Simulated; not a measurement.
Species: 1,12-(SH)2-para-carborane (charge 0, multiplicity 1).

Computed with PBE0-D3(BJ)/def2-SVP. No frequencies were computed at this level.

Input:
```yaml
crystal:
  periodic: [false, false, false]
  atoms:
    - { symbol: C, position_ang: [-0.711713, 1.210856, 0.659002] }
    - { symbol: B, position_ang: [0.575329, 1.558334, -0.42693] }
    - { symbol: B, position_ang: [-0.510653, -1.525355, 0.415388] }
    - { symbol: B, position_ang: [1.044276, -0.876919, 1.000968] }
    - { symbol: B, position_ang: [-0.981806, 0.918434, -0.999074] }
    - { symbol: B, position_ang: [0.878503, 0.871649, 1.181336] }
    - { symbol: B, position_ang: [-0.476071, -0.209794, 1.590709] }
    - { symbol: C, position_ang: [0.768132, -1.175563, -0.659416] }
    - { symbol: B, position_ang: [-0.834192, -0.82607, -1.180987] }
    - { symbol: B, position_ang: [0.536687, 0.232955, -1.592148] }
    - { symbol: B, position_ang: [1.690689, 0.213205, -0.240047] }
    - { symbol: B, position_ang: [-1.632532, -0.174328, 0.245484] }
    - { symbol: S, position_ang: [-1.560404, 2.608451, 1.476938] }
    - { symbol: H, position_ang: [-2.327935, 2.938202, 0.433131] }
    - { symbol: H, position_ang: [0.847142, 2.678663, -0.641242] }
    - { symbol: H, position_ang: [-0.785303, -2.646528, 0.62994] }
    - { symbol: H, position_ang: [1.773759, -1.581897, 1.592233] }
    - { symbol: H, position_ang: [-1.712352, 1.623792, -1.590502] }
    - { symbol: H, position_ang: [1.356417, 1.537432, 2.019456] }
    - { symbol: H, position_ang: [-0.873717, -0.239967, 2.693062] }
    - { symbol: S, position_ang: [1.642375, -2.557836, -1.476142] }
    - { symbol: H, position_ang: [1.618896, -3.382334, -0.42389] }
    - { symbol: H, position_ang: [-1.315353, -1.490208, -2.018547] }
    - { symbol: H, position_ang: [0.932555, 0.259262, -2.695415] }
    - { symbol: H, position_ang: [2.841385, 0.215055, -0.462964] }
    - { symbol: H, position_ang: [-2.783913, -0.179489, 0.469455] }
basis:
  gaussian: { orbitals: def2-svp }
hamiltonian:
  xc: pbe0
  dispersion: d3bj
relax:
  max_steps: 150
```

Output:

```
[...]
reference -30676.17533514 eV, -1127.3286505079 hartree; 53, 53 occupied and 211, 211 virtual orbitals, 2949 factors
relax step   6: F+E_penalty+E_count = -30677.34027155 eV  Δ(F+E_penalty+E_count) = -4.549e-4 eV  max|allowed force component| = 1.746e-1 eV/Å  Δτ_max = 0.1164 Å  (32 SCF iters, accepted)
these checks for a lower state are left out or cut short: starts, cluster_reference, orbital_swaps, neighbouring_geometries, increment
2949 factors; integrals over basis functions are off by at most 3.6e-4 eV
mean field -30676.17666807 eV, -1127.3286994921 hartree, gradient 1.3e-5 eV, S^2 0.000000; 0 other end points of the search recorded, 0 dependent functions left out
reference -30676.17670576 eV, -1127.3287008771 hartree; 53, 53 occupied and 211, 211 virtual orbitals, 2949 factors
relax step   7: F+E_penalty+E_count = -30677.34152214 eV  Δ(F+E_penalty+E_count) = -1.251e-3 eV  max|allowed force component| = 7.911e-2 eV/Å  Δτ_max = 0.0039 Å  (26 SCF iters, accepted)
these checks for a lower state are left out or cut short: starts, cluster_reference, orbital_swaps, neighbouring_geometries, increment
2949 factors; integrals over basis functions are off by at most 3.6e-4 eV
mean field evaluation 64: about -30676.1782 eV, gradient 1.9e-3 eV
mean field -30676.17821461 eV, -1127.3287563266 hartree, gradient 2.1e-5 eV, S^2 0.000000; 0 other end points of the search recorded, 0 dependent functions left out
reference -30676.17825229 eV, -1127.3287577114 hartree; 53, 53 occupied and 211, 211 virtual orbitals, 2949 factors
relax step   8: F+E_penalty+E_count = -30677.34299268 eV  Δ(F+E_penalty+E_count) = -1.471e-3 eV  max|allowed force component| = 1.178e-2 eV/Å  Δτ_max = 0.0841 Å  (31 SCF iters, accepted)
these checks for a lower state are left out or cut short: starts, cluster_reference, orbital_swaps, neighbouring_geometries, increment
2949 factors; integrals over basis functions are off by at most 3.7e-4 eV
mean field -30676.14761866 eV, -1127.3276319462 hartree, gradient 2.1e-5 eV, S^2 0.000000; 0 other end points of the search recorded, 0 dependent functions left out
reference -30676.14765639 eV, -1127.3276333325 hartree; 53, 53 occupied and 211, 211 virtual orbitals, 2949 factors
relax step   9: F+E_penalty+E_count = -30677.31214284 eV  Δ(F+E_penalty+E_count) = +3.085e-2 eV  max|allowed force component| = 4.099e-1 eV/Å  Δτ_max = 0.0559 Å  (32 SCF iters, rejected (line search))
these checks for a lower state are left out or cut short: starts, cluster_reference, orbital_swaps, neighbouring_geometries, increment
2949 factors; integrals over basis functions are off by at most 3.6e-4 eV
mean field -30676.17856060 eV, -1127.3287690415 hartree, gradient 1.8e-5 eV, S^2 0.000000; 0 other end points of the search recorded, 0 dependent functions left out
reference -30676.17859829 eV, -1127.3287704263 hartree; 53, 53 occupied and 211, 211 virtual orbitals, 2949 factors
relax step  10: F+E_penalty+E_count = -30677.34331892 eV  Δ(F+E_penalty+E_count) = -3.262e-4 eV  max|allowed force component| = 9.552e-3 eV/Å  Δτ_max = 0.0275 Å  (33 SCF iters, accepted)
these checks for a lower state are left out or cut short: starts, cluster_reference, orbital_swaps, neighbouring_geometries, increment
2949 factors; integrals over basis functions are off by at most 3.6e-4 eV
mean field -30676.17900153 eV, -1127.3287852453 hartree, gradient 2.3e-5 eV, S^2 0.000000; 0 other end points of the search recorded, 0 dependent functions left out
reference -30676.17903922 eV, -1127.3287866302 hartree; 53, 53 occupied and 211, 211 virtual orbitals, 2949 factors
relax step  11: F+E_penalty+E_count = -30677.34378006 eV  Δ(F+E_penalty+E_count) = -4.611e-4 eV  max|allowed force component| = 1.146e-1 eV/Å  Δτ_max = 0.0975 Å  (32 SCF iters, accepted)
these checks for a lower state are left out or cut short: starts, cluster_reference, orbital_swaps, neighbouring_geometries, increment
2949 factors; integrals over basis functions are off by at most 3.6e-4 eV
mean field -30676.17943957 eV, -1127.3288013430 hartree, gradient 1.7e-5 eV, S^2 0.000000; 0 other end points of the search recorded, 0 dependent functions left out
reference -30676.17947726 eV, -1127.3288027281 hartree; 53, 53 occupied and 211, 211 virtual orbitals, 2949 factors
relax step  12: F+E_penalty+E_count = -30677.34416483 eV  Δ(F+E_penalty+E_count) = -3.848e-4 eV  max|allowed force component| = 4.433e-2 eV/Å  Δτ_max = 0.0091 Å  (26 SCF iters, accepted)
these checks for a lower state are left out or cut short: starts, cluster_reference, orbital_swaps, neighbouring_geometries, increment
2949 factors; integrals over basis functions are off by at most 3.6e-4 eV
mean field evaluation 96: about -30676.1788 eV, gradient 5.5e-1 eV
mean field -30676.17972976 eV, -1127.3288120074 hartree, gradient 1.8e-5 eV, S^2 0.000000; 0 other end points of the search recorded, 0 dependent functions left out
reference -30676.17976744 eV, -1127.3288133920 hartree; 53, 53 occupied and 211, 211 virtual orbitals, 2949 factors
relax step  13: F+E_penalty+E_count = -30677.34450682 eV  Δ(F+E_penalty+E_count) = -3.420e-4 eV  max|allowed force component| = 3.304e-3 eV/Å  Δτ_max = 0.0467 Å  (32 SCF iters, accepted)
these checks for a lower state are left out or cut short: starts, cluster_reference, orbital_swaps, neighbouring_geometries, increment
2949 factors; integrals over basis functions are off by at most 3.6e-4 eV
mean field -30676.17962330 eV, -1127.3288080949 hartree, gradient 2.6e-5 eV, S^2 0.000000; 0 other end points of the search recorded, 0 dependent functions left out
reference -30676.17966090 eV, -1127.3288094766 hartree; 53, 53 occupied and 211, 211 virtual orbitals, 2949 factors
relax step  14: F+E_penalty+E_count = -30677.34435157 eV  Δ(F+E_penalty+E_count) = +1.552e-4 eV  max|allowed force component| = 1.339e-1 eV/Å  Δτ_max = 0.1080 Å  (31 SCF iters, rejected (line search))
these checks for a lower state are left out or cut short: starts, cluster_reference, orbital_swaps, neighbouring_geometries, increment
2949 factors; integrals over basis functions are off by at most 3.6e-4 eV
mean field -30676.17992798 eV, -1127.3288192918 hartree, gradient 1.8e-5 eV, S^2 0.000000; 0 other end points of the search recorded, 0 dependent functions left out
reference -30676.17996563 eV, -1127.3288206752 hartree; 53, 53 occupied and 211, 211 virtual orbitals, 2949 factors
relax step  15: F+E_penalty+E_count = -30677.34470275 eV  Δ(F+E_penalty+E_count) = -1.959e-4 eV  max|allowed force component| = 2.569e-2 eV/Å  Δτ_max = 0.0528 Å  (32 SCF iters, accepted)
these checks for a lower state are left out or cut short: starts, cluster_reference, orbital_swaps, neighbouring_geometries, increment
2949 factors; integrals over basis functions are off by at most 3.6e-4 eV
mean field -30676.17993169 eV, -1127.3288194279 hartree, gradient 1.9e-5 eV, S^2 0.000000; 0 other end points of the search recorded, 0 dependent functions left out
reference -30676.17996928 eV, -1127.3288208094 hartree; 53, 53 occupied and 211, 211 virtual orbitals, 2949 factors
relax step  16: F+E_penalty+E_count = -30677.34472788 eV  Δ(F+E_penalty+E_count) = -2.513e-5 eV  max|allowed force component| = 7.350e-2 eV/Å  Δτ_max = 0.0597 Å  (32 SCF iters, accepted)
these checks for a lower state are left out or cut short: starts, cluster_reference, orbital_swaps, neighbouring_geometries, increment
2949 factors; integrals over basis functions are off by at most 3.6e-4 eV
mean field -30676.18005237 eV, -1127.3288238630 hartree, gradient 1.9e-5 eV, S^2 0.000000; 0 other end points of the search recorded, 0 dependent functions left out
reference -30676.18008997 eV, -1127.3288252448 hartree; 53, 53 occupied and 211, 211 virtual orbitals, 2949 factors
relax step  17: F+E_penalty+E_count = -30677.34483390 eV  Δ(F+E_penalty+E_count) = -1.060e-4 eV  max|allowed force component| = 2.472e-2 eV/Å  Δτ_max = 0.0086 Å  (26 SCF iters, accepted)
these checks for a lower state are left out or cut short: starts, cluster_reference, orbital_swaps, neighbouring_geometries, increment
2949 factors; integrals over basis functions are off by at most 3.6e-4 eV
mean field evaluation 128: about -30675.9416 eV, gradient 7.6e-1 eV
mean field -30676.18011226 eV, -1127.3288260640 hartree, gradient 2.0e-5 eV, S^2 0.000000; 0 other end points of the search recorded, 0 dependent functions left out
reference -30676.18014986 eV, -1127.3288274457 hartree; 53, 53 occupied and 211, 211 virtual orbitals, 2949 factors
relax step  18: F+E_penalty+E_count = -30677.34488778 eV  Δ(F+E_penalty+E_count) = -5.387e-5 eV  max|allowed force component| = 1.182e-3 eV/Å  Δτ_max = 0.0131 Å  (26 SCF iters, accepted)
these checks for a lower state are left out or cut short: starts, cluster_reference, orbital_swaps, neighbouring_geometries, increment
2949 factors; integrals over basis functions are off by at most 3.6e-4 eV
mean field -30676.18019204 eV, -1127.3288289957 hartree, gradient 1.8e-5 eV, S^2 0.000000; 0 other end points of the search recorded, 0 dependent functions left out
reference -30676.18022962 eV, -1127.3288303769 hartree; 53, 53 occupied and 211, 211 virtual orbitals, 2949 factors
relax step  19: F+E_penalty+E_count = -30677.34495190 eV  Δ(F+E_penalty+E_count) = -6.412e-5 eV  max|allowed force component| = 1.065e-2 eV/Å  Δτ_max = 0.0302 Å  (32 SCF iters, accepted)
these checks for a lower state are left out or cut short: starts, cluster_reference, orbital_swaps, neighbouring_geometries, increment
2949 factors; integrals over basis functions are off by at most 3.6e-4 eV
mean field -30676.18017747 eV, -1127.3288284602 hartree, gradient 1.9e-5 eV, S^2 0.000000; 0 other end points of the search recorded, 0 dependent functions left out
reference -30676.18021504 eV, -1127.3288298411 hartree; 53, 53 occupied and 211, 211 virtual orbitals, 2949 factors
relax step  20: F+E_penalty+E_count = -30677.34493072 eV  Δ(F+E_penalty+E_count) = +2.119e-5 eV  max|allowed force component| = 4.214e-2 eV/Å  Δτ_max = 0.0501 Å  (32 SCF iters, rejected (line search))
these checks for a lower state are left out or cut short: starts, cluster_reference, orbital_swaps, neighbouring_geometries, increment
2949 factors; integrals over basis functions are off by at most 3.6e-4 eV
mean field -30676.18022973 eV, -1127.3288303807 hartree, gradient 1.8e-5 eV, S^2 0.000000; 0 other end points of the search recorded, 0 dependent functions left out
reference -30676.18026730 eV, -1127.3288317616 hartree; 53, 53 occupied and 211, 211 virtual orbitals, 2949 factors
relax step  21: F+E_penalty+E_count = -30677.34498683 eV  Δ(F+E_penalty+E_count) = -3.492e-5 eV  max|allowed force component| = 5.888e-3 eV/Å  Δτ_max = 0.0245 Å  (32 SCF iters, accepted)
2949 factors; integrals over basis functions are off by at most 3.6e-4 eV
mean field evaluation 160: about -30675.8202 eV, gradient 7.2e0 eV
mean field -30676.18022973 eV, -1127.3288303807 hartree, gradient 1.8e-5 eV, S^2 0.000000; 1 other end points of the search recorded, 0 dependent functions left out
reference -30676.18026730 eV, -1127.3288317616 hartree; 53, 53 occupied and 211, 211 virtual orbitals, 2949 factors
Total energy: -30677.34502440 eV, -1127.3716357955 hartree
Atom 0 at    -0.681085     1.244062     0.623388 Å, force    -0.000088    -0.000248    -0.000160 eV/Å
Atom 1 at     0.615747     1.560927    -0.457047 Å, force     0.000094     0.000136    -0.000076 eV/Å
Atom 2 at    -0.511077    -1.495184     0.415058 Å, force    -0.000053    -0.000123    -0.000407 eV/Å
Atom 3 at     1.042324    -0.862198     1.008311 Å, force     0.000169     0.000113    -0.000070 eV/Å
Atom 4 at    -0.939716     0.939335    -1.035516 Å, force    -0.000159     0.000091    -0.000036 eV/Å
Atom 5 at     0.887580     0.895459     1.167399 Å, force    -0.000378     0.000317     0.000242 eV/Å
Atom 6 at    -0.471975    -0.171594     1.577390 Å, force    -0.000089     0.000315     0.000186 eV/Å
Atom 7 at     0.776929    -1.172593    -0.649321 Å, force    -0.000173    -0.000606    -0.000350 eV/Å
Atom 8 at    -0.814894    -0.808654    -1.189909 Å, force    -0.000127     0.000107     0.000065 eV/Å
Atom 9 at     0.575464     0.216658    -1.602404 Å, force    -0.000070    -0.000431    -0.000197 eV/Å
Atom 10 at     1.711231     0.207191    -0.236370 Å, force    -0.000055    -0.000076     0.000202 eV/Å
Atom 11 at    -1.613137    -0.123067     0.222955 Å, force    -0.000053     0.000189    -0.000161 eV/Å
Atom 12 at    -1.466400     2.659942     1.400130 Å, force    -0.004679    -0.000807    -0.002426 eV/Å
Atom 13 at    -2.654400     2.509328     0.777773 Å, force     0.005888    -0.000185     0.002777 eV/Å
Atom 14 at     0.926195     2.689202    -0.699057 Å, force     0.000138    -0.000155    -0.000215 eV/Å
Atom 15 at    -0.830327    -2.623251     0.654517 Å, force    -0.000052     0.000019    -0.000008 eV/Å
Atom 16 at     1.772193    -1.565101     1.643746 Å, force    -0.000161     0.000150     0.000067 eV/Å
Atom 17 at    -1.663681     1.646750    -1.672856 Å, force     0.000242    -0.000041    -0.000059 eV/Å
Atom 18 at     1.394940     1.568872     2.016033 Å, force    -0.000090     0.000064    -0.000022 eV/Å
Atom 19 at    -0.883826    -0.201756     2.698883 Å, force     0.000020    -0.000236    -0.000076 eV/Å
Atom 20 at     1.636192    -2.533179    -1.446406 Å, force    -0.001483    -0.003690     0.005247 eV/Å
Atom 21 at     1.434802    -3.418615    -0.447976 Å, force     0.001275     0.005003    -0.004678 eV/Å
Atom 22 at    -1.326315    -1.480789    -2.035464 Å, force    -0.000132     0.000145     0.000006 eV/Å
Atom 23 at     0.985813     0.241778    -2.725804 Å, force     0.000027    -0.000115     0.000023 eV/Å
Atom 24 at     2.888880     0.211016    -0.439175 Å, force    -0.000041     0.000118     0.000106 eV/Å
Atom 25 at    -2.791254    -0.134537     0.431519 Å, force     0.000028    -0.000054     0.000021 eV/Å
Dipole moment:    -0.180277    -0.134353     0.048776 e Å
```

Cost: around 15 core-minutes (rough).
